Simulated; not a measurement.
The gradient vanishes at this geometry of H6O3Si3.

```xyz
12

Si     1.6535    -0.1262     0.4945
O      0.6102     1.0683     0.9139
Si    -0.9637     1.3341     0.5349
O     -1.4637     0.1133    -0.4402
Si    -0.6899    -1.2079    -1.0293
O      0.8534    -1.1814    -0.4737
H      2.1116    -0.8286     1.7137
H      2.7928     0.4556    -0.2493
H     -1.0845     2.6200    -0.1873
H     -1.7733     1.3364     1.7735
H     -0.6804    -1.1527    -2.5080
H     -1.3660    -2.4309    -0.5427
```
Charge 0, spin multiplicity 1.

A frequency calculation with PBE0/def2-TZVP, restricted as run follows. What does it show?

Minimum. Vibrational wavenumbers (cm⁻¹): 76, 76, 102, 299, 299, 507, 634, 665, 665, 691, 691, 716, 716, 717, 730, 822, 963, 963, 996, 996, 1012, 1047, 1082, 1082, 2252, 2252, 2254, 2254, 2257, 2264.
